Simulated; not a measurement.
Results of a calculation; reference values are marked as such.
Species: U0.5+. Configuration: [Rn] 5f3 6d1 7s(up 1, down 0.5) (fractional occupations, a model configuration).

Level of theory: scalar-relativistic Kohn-Sham, LDA (Slater exchange, Perdew-Wang correlation), spin-polarised, spherical densities, finite nucleus; open shells are filled with parallel spins first (spin-orbit coupling, left out, can overturn this in heavy ions); Fermi nuclear charge, rms radius 5.8571 fm (a radial shooting solver on a logarithmic mesh with Libxc functionals).

Energy parts (eV):
total: -760489.25
kinetic: 892806.37
electron-nucleus: -1923852.97
Hartree: 283015.71
exchange-correlation: -12458.37

Orbitals (lengths in bohr, moments of r in powers of bohr):
orbital  occ.  eigenvalue (eV)      <r^2>      <r>
1s up       1        -115836.9  0.0002623  0.01367
1s down     1        -115836.9  0.0002623  0.01367
2s up       1        -21665.31   0.003918  0.05736
2s down     1        -21665.28   0.003918  0.05736
2p up       3        -18022.25   0.003498  0.05341
2p down     3        -18022.23   0.003498  0.05341
3s up       1        -5472.419    0.02509   0.1480
3s down     1        -5472.164    0.02509   0.1480
3p up       3        -4460.503    0.02687   0.1522
3p down     3        -4460.241    0.02687   0.1522
3d up       5        -3577.527    0.02237   0.1384
3d down     5        -3577.313    0.02237   0.1384
4s up       1        -1395.637     0.1159   0.3205
4s down     1        -1395.436     0.1159   0.3206
4p up       3        -1064.783     0.1353   0.3452
4p down     3        -1064.596     0.1352   0.3452
4d up       5        -730.5211     0.1476   0.3582
4d down     5        -730.3168     0.1476   0.3582
4f up       7        -375.9836     0.1473   0.3547
4f down     7        -375.7015     0.1472   0.3546
5s up       1        -313.0257     0.4977   0.6673
5s down     1        -312.1072     0.4966   0.6666
5p up       3        -210.4855     0.6341   0.7517
5p down     3        -209.3095     0.6322   0.7505
5d up       5        -102.4529     0.8881   0.8843
5d down     5        -100.9920     0.8847   0.8825
6s up       1         -51.5705      2.411    1.469
6s down     1         -49.8501      2.421    1.472
6p up       3         -26.8941      3.711    1.816
6p down     3         -25.3396      3.748    1.824
7s up       1          -7.2217      16.36    3.820
5f up       3          -7.0318      2.749    1.480
7s down   0.5          -6.3522      17.68    3.964
6d up       1          -5.5945      10.80    3.036
5f down     0          -5.3806      2.879    1.504
6d down     0          -4.4899      12.11    3.195

The highest occupied level is 6d up at -5.594 eV. The electron density at the nucleus is 6.736e+06 e/bohr^3 (large components only). Summed over all electrons, <r^2> = 90.15 bohr^2, which gives a Langevin (diamagnetic) susceptibility term of -71.4 x 10^-6 cm^3/mol. Spin moment in Bohr magnetons: 4.5. The density falls to 0.001 e/bohr^3 at r = 5.06 bohr. The spin density at the nucleus is 77.83 e/bohr^3 (1s 0.26, 2s -1.12, 3s -4.56, 4s 3.61, 5s -22.65, 6s 8.20, 7s 94.09).

The calculation behind this took 0.33 s of wall time on one thread (processor not recorded).
